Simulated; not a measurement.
Total energies of C12H16Hf6O32 (started as a model of: Hf6O4(OH)4(O2CH)12) from the program at r2SCANh-D4/def2-TZVP, gas phase (1 Eh = 27.2114 eV = 2625.5 kJ/mol). The reference geometry is relaxed at r2SCAN-D4/def2-SVP.

Cartesian coordinates in Å:
```
Hf -0.033 -2.485 0.303
Hf 0.033 2.485 -0.303
Hf -0.711 -0.281 -2.384
Hf 0.711 0.281 2.384
Hf 2.400 -0.117 -0.702
Hf -2.400 0.117 0.702
O 0.930 -1.619 -1.564
O -1.306 -1.101 -0.573
O 1.279 -0.964 0.824
O -0.967 -1.172 1.903
O 0.715 0.867 -1.408
O -1.729 1.304 -1.115
O 1.766 1.488 0.775
O -0.688 1.198 1.157
O -0.661 -3.745 -1.418
O -1.094 -2.340 -3.131
C -1.056 -3.475 -2.584
O 0.569 -3.311 2.278
O 1.043 -1.548 3.604
C 0.974 -2.780 3.346
O 1.849 -3.613 -0.062
O 3.400 -2.103 -0.703
C 3.015 -3.260 -0.384
O -1.942 -3.443 0.921
O -3.451 -1.785 1.176
C -3.097 -2.994 1.146
O -0.452 3.306 -2.312
O -0.926 1.543 -3.638
C -0.734 2.768 -3.416
O 0.544 3.751 1.453
O 0.977 2.346 3.165
C 0.816 3.487 2.654
O 1.907 3.430 -1.037
O 3.416 1.771 -1.292
C 3.026 2.966 -1.383
O -1.814 3.626 0.178
O -3.365 2.117 0.818
C -2.944 3.288 0.622
O 0.869 -0.430 -3.941
O 2.852 -0.325 -2.870
C 2.127 -0.377 -3.899
O -2.888 -0.368 -2.828
O -3.965 -0.114 -0.861
C -3.917 -0.330 -2.101
O 2.887 0.247 2.843
O 3.963 -0.007 0.875
C 3.914 0.082 2.131
O -0.867 0.551 3.927
O -2.850 0.447 2.855
C -2.124 0.625 3.869
H 1.299 -2.262 -2.184
H -1.351 -1.637 2.659
H -2.415 1.821 -1.557
H 2.467 2.078 1.082
H -1.398 -4.334 -3.202
H 1.295 -3.473 4.153
H 3.787 -4.060 -0.400
H -3.890 -3.746 1.351
H -0.836 3.451 -4.287
H 0.939 4.356 3.336
H 3.753 3.693 -1.806
H -3.651 4.114 0.856
H 2.656 -0.388 -4.877
H -4.890 -0.495 -2.613
H 4.884 0.019 2.671
H -2.650 0.863 4.819
```

```tsv
state	geometry	energy (Eh)
charge 0 singlet	reference	-3164.27547
charge 1 doublet	reference	-3163.95664
charge -1 doublet	reference	-3164.29642
free Hf atom (triplet)	–	-47.85627
free O atom (triplet)	–	-75.05767
free C atom (triplet)	–	-37.83336
free H atom (doublet)	–	-0.49990
```

In the def2 sets Hf takes a core potential; there is no spin–orbit coupling. Single mean-field runs in def2-TZVP are fitted with def2-universal-jkfit.

Work out the vertical ionisation energy to the doublet.

E(charge 1 doublet) − E(charge 0 singlet) = -3163.95664 − (-3164.27547) = 0.31883 Eh = 8.68 eV. For comparison, −ε of the highest occupied level is 7.32 eV at this level, 1.36 eV less.

Work out the vertical electron affinity, to the doublet.

E(charge 0 singlet) − E(charge -1 doublet) = -3164.27547 − (-3164.29642) = 0.02095 Eh = 0.57 eV. The basis lacks diffuse functions, which makes affinities too small.

Give the fundamental gap IE − EA, the Mulliken electronegativity (IE + EA)/2 and the hardness (IE − EA)/2.

From the values in Eh: IE − EA = 0.31883 − 0.02095 = 0.29788 Eh = 8.11 eV; (IE + EA)/2 = 4.62 eV; (IE − EA)/2 = 4.05 eV. The HOMO–LUMO gap of the same run is 5.55 eV, 2.56 eV smaller than the fundamental gap.

What is the binding energy per atom against free atoms?

Atoms: 6 × (-47.85627) + 32 × (-75.05767) + 12 × (-37.83336) + 16 × (-0.49990) = -3150.98178 Eh. Binding: -3150.98178 − (-3164.27547) = 13.29369 Eh = 361.74 eV, or 5.48 eV for each of 66 atoms (no zero-point energy, no counterpoise term).

At r2SCANh-D4/def2-TZVP the highest occupied level of the charge -1 doublet lies above zero (up to 0.66 eV). By energy differences its removal costs 0.57 eV (vertical, to the charge 0 singlet, at r2SCANh-D4/def2-TZVP); self-interaction error and the lack of diffuse functions both raise the level.

Run times: 3 timed runs behind this (r2SCANh-D4/def2-TZVP single point; inputs of 66 atoms) took 23 to 43 s of wall time each, on one NVIDIA H100 GPU, with 11 threads of AMD EPYC 7R13. Launch command: `dft run in.yaml --threads 11 --pin off --events-out ev --progress --plain --max-ram 174080MiB --backend cuda --devices 0, --max-vram 75GiB`. The hosts were shared, so the times are rough. The program was a development build.
